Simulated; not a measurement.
Species: Fr+. Configuration: [Hg] 6p5 7p1 (not the ground configuration). Calculated with a radial shooting solver on a logarithmic mesh with Libxc functionals: Dirac Kohn-Sham, LDA (Slater exchange, Perdew-Wang correlation), spin-unpolarised, spherical densities, point nucleus; open shells fill j = l - 1/2 first.

Normalised radial functions P(r) = r R(r) (large component), r in bohr:

r	5p3/2	6p1/2
0.001113	0.0028	0.0076
0.001828	0.0070	0.0123
0.003003	0.0170	0.0208
0.004891	0.0394	0.0356
0.008032	0.0874	0.0612
0.01319	0.1762	0.0995
0.02166	0.2987	0.1382
0.03529	0.3585	0.1285
0.05794	0.1374	-0.0034
0.09515	-0.3762	-0.1880
0.155	-0.3507	-0.0679
0.2545	0.5800	0.2769
0.418	0.2551	-0.0625
0.6864	-1.1638	-0.4098
1.118	-0.9037	0.3511
1.836	-0.1560	0.8279
3.015	-0.0047	0.3923
4.912	0.0000	0.0538
8.067	0.0000	0.0012
13.25	0.0000	0.0000

5p3/2: eigenvalue -144.18 eV, 3 radial nodes at r = 0.0669, 0.190, 0.455 bohr, <r> = 0.872 bohr, 90 % of the charge inside 1.25 bohr. 6p1/2: eigenvalue -25.192 eV, 4 radial nodes at r = 0.0574, 0.169, 0.399, 0.935 bohr, <r> = 1.99 bohr, 90 % of the charge inside 2.89 bohr.

The calculation behind this took 0.18 s (wall time) on one thread (processor not recorded).
